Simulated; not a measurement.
Computed with an electronic-structure code on PBE0-D4/def2-TZVP structures; ΔE is electronic, products minus reactants. CBS: MP2 limit from def2 TZ/QZ plus the TZ coupled-cluster correction, frozen cores. DFT in def2-TZVPP. B3LYP here is the variant with VWN-RPA as its local correlation; programs differ in this. def2 core potentials past Kr. For Sb, Sn outer-core shells are correlated without core-valence functions, which leaves a few kJ/mol of doubt a bond. Each species was taken in one conformer, which may not be the lowest.

`[OH][Sb]([OH])[SiH2]S` + `[CH3][SnH3]` → `[CH3][SnH2][SiH2]S` + `[OH][SbH][OH]`  (formal exchange of groups at the Si–Sb bond)

| level | ΔE (kcal/mol) | difference from CCSD(T)/CBS |
| --- | --- | --- |
| PBE-D4 | 2.9 | 2.0 |
| r2SCAN-D4 | 2.0 | 1.1 |
| PBE0-D4 | 2.1 | 1.2 |
| B3LYP-D4 | 2.6 | 1.7 |
| ωB97X-V | 1.6 | 0.7 |
| ωB97M-V | 2.0 | 1.1 |
| B2PLYP | 1.5 | 0.6 |
| PBE | 2.1 | 1.2 |
| r2SCAN | 1.9 | 1.0 |
| PBE0 | 1.5 | 0.6 |
| HF/def2-TZVPP | -0.5 | -1.4 |
| SCS-MP2/def2-TZVPP | 0.8 | -0.1 |
| CCSD/def2-TZVPP | 0.6 | -0.3 |
| CCSD(T)/def2-TZVPP | 1.2 | 0.3 |
| SCS-MP2/def2-QZVPP | 0.5 | -0.4 |
| HF/CBS(def2) | -0.9 | -1.8 |
| CCSD(T)/CBS | 0.9 | 0 |

Largest T1 diagnostic among the species: 0.015.

In def2-TZVPP, CCSD(T) changes the Hartree–Fock value by +1.7 kcal/mol (the triples alone add +0.6 kcal/mol) and MP2 changes it by +1.8 kcal/mol. The D4 term adds +1.3 kcal/mol with B3LYP and +0.6 kcal/mol with PBE0; it sums over pairs of atoms, weighted by their polarisabilities, and B3LYP, whose exchange is more repulsive, gets the larger term.

CCSD(T)/CBS has its own doubt, a few kJ/mol and more with outer-core shells, so smaller differences from it don't rank the levels.

Wall times of runs on species here (6 to 12 atoms): PBE-D4/def2-TZVPP single point (4 runs), 0.9 to 3.2 s each; r2SCAN-D4/def2-TZVPP single point (4 runs), 1.5 to 5.5 s each; B97M-V/def2-TZVPP single point (3 runs), 2.5 to 9 s each; wB97M-V/def2-TZVPP single point (4 runs), 3.3 to 13 s each; PBE0-D4/def2-TZVP relaxation (4 runs), 4.8 to 81 s each; CCSD(T)/def2-TZVPP single point (4 runs), 12 s to 4 min each. They ran on 2 to 4 threads of Arm Neoverse V2 (where recorded). Some hosts were shared, and the program was a development build.
